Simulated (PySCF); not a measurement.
Unknowns

- shielding tensors at PBE0/pcSseg-1 (GIAO)
- GFN2-xTB structure
- code: PySCF
- no solvent model, one computed conformer, no relativistic terms, equivalent nuclei averaged

Scale: TMS for ¹H (31.72 ppm) and ¹³C (186.93 ppm) (reference shieldings calculated alike). Splittings of carbon signals by F and P are missing where no couplings were computed. Where no couplings were computed, multiplicities follow the n + 1 count of equivalent neighbours, and m marks all less simple cases (inequivalent or close neighbours, rings, F or P nearby). Shifts are as computed. Against solution values, carbons near 30 ppm lie about +3 ppm off and those near 130 ppm about +5 ppm. Of 1211 compounds with measured shifts, 218 miss one by over three times the rms of a fit or turn the order of signals round; such compounds aren't used in these exercises.

Task: C4H5F3O. ¹H NMR (400 MHz, computed): δ 4.96 (m, 1H), 4.85 (m, 1H), 4.83 (m, 1H), 2.95 (m, 1H), 2.75 (m, 1H). ¹³C{¹H} NMR (computed): δ 134.1 (C), 81.2 (CH), 72.3 (CH2), 24.7 (CH2). Give a structure.

Result: `InChI=1S/C4H5F3O/c5-4(6,7)3-1-2-8-3/h3H,1-2H2/t3-/m0/s1`. The formula gives 1 degree of unsaturation (1 ring in the answer). 4 carbon signals for 4 carbons: no two carbons are equivalent. Carbon types of the structure: 1 × C, 1 × CH, 2 × CH2, which accounts for all hydrogens. δC 134.1: CF3 carbon; 3 electronegative neighbours deshield it. δC 81.2: sp3 CH bonded to O; deshielded by the electronegative neighbour. δC 72.3: sp3 CH2 bonded to O; pulled downfield by the heteroatom. δH 4.85: hydrogen on an sp3 CH bonded to O; its carbon carries O, hence the downfield position.

The data come from this structure; uniqueness wasn't tested.

Task: C4H9N2OP. ¹H NMR (300 MHz, computed): δ 8.80 (m, 1H), 5.69 (m, 2H), 2.94 (m, 6H). ¹³C{¹H} NMR (computed): δ 118.9 (CH), 30.0 (CH3). Identify the compound.

Result: SMILES C1=CN(C)[PH](=O)N1C. 2 carbon signals for 4 carbons: some carbons are equivalent by symmetry or fast rotation. Carbon types of the structure: 2 × CH, 2 × CH3, leaving 1 H on heteroatoms. δC 118.9: alkene carbon bearing nitrogen; as expected for a trigonal carbon in a double bond. δC 30.0: methyl carbon bonded to N; pulled downfield by the heteroatom. δH 8.80: hydrogen on a phosphorus bonded to 2 N, O, in a 5-membered ring. δH 5.69: hydrogen on an alkene carbon bearing nitrogen; olefinic region.

The shifts were computed for this structure.

Of two timed runs behind this (PBE0/pcSseg-1 NMR shielding; inputs of 13 to 17 atoms), the shorter took 35 s of wall time and the longer 39 s, on one thread of Arm Neoverse N1 or Arm Neoverse V1. The hosts were shared with other jobs, which can slow a run.
